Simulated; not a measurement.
Consider the formal loss of a carbene: `CS[Si]O[SiH3]` → `[CH2]` (triplet) + `[SiH3]O[Si]S`.

Isolated molecules relaxed with PBE0-D4/def2-TZVP; ΔE leaves out vibrations. CBS: MP2 limit from def2 TZ/QZ plus the TZ coupled-cluster correction, frozen cores. This one scheme is used for every species. Functionals use def2-TZVPP. B3LYP here is the variant with VWN-RPA as its local correlation; programs differ in this. HSE06 is defined as in plane-wave codes. Triplets are unrestricted, without spin–orbit coupling. One conformer a species, not always the lowest.

| level | ΔE (kcal/mol) | difference from CCSD(T)/CBS |
| --- | --- | --- |
| LDA (SPW92) | 119.4 | 17.6 |
| PBE0-D4 | 101.7 | -0.1 |
| B3LYP-D4 | 100.7 | -1.1 |
| HSE06-D4 | 101.8 | 0.0 |
| B2PLYP | 99.4 | -2.4 |
| BHLYP | 95.0 | -6.8 |
| MP2/def2-SVP | 98.0 | -3.8 |
| HF/def2-TZVPP | 65.1 | -36.7 |
| HF/def2-QZVPP | 65.2 | -36.6 |
| MP2/CBS(def2) | 105.4 | 3.6 |
| CCSD(T)/CBS | 101.8 | 0 |

Largest T1 diagnostic among the species: 0.015.

In def2-TZVPP, CCSD(T) changes the Hartree–Fock value by +33.4 kcal/mol (the triples alone add +3.2 kcal/mol) and MP2 changes it by +37.0 kcal/mol. At CCSD(T), def2-SVP lies −6.3 kcal/mol from the extrapolated value and def2-TZVPP −3.3 kcal/mol. Leaving LDA and LC-ωPBE aside and taking each functional with its dispersion term where it has one, the values, not all of them listed here, spread over 8.7 kcal/mol, from r2SCAN0-D4 to PBE-D4. LDA lies +16.9 kcal/mol from PBE without D4.

CCSD(T)/CBS has its own doubt, a few kJ/mol and more with outer-core shells, so smaller differences from it don't rank the levels.

Wall-clock times of runs on species here (3 to 11 atoms): CCSD(T)/def2-TZVPP single point (3 runs), 1 s to 1.7 min each on 2 to 4 threads, plus one NVIDIA H100 GPU for one of the runs; PBE0-D4/def2-TZVP vibrational analysis (3 runs), 1.9 s to 2.2 min each on 2 to 4 threads. They ran on AMD EPYC 7R13 or Intel Xeon Platinum 8488C. The hosts and some GPUs were shared, and the program was a development build.
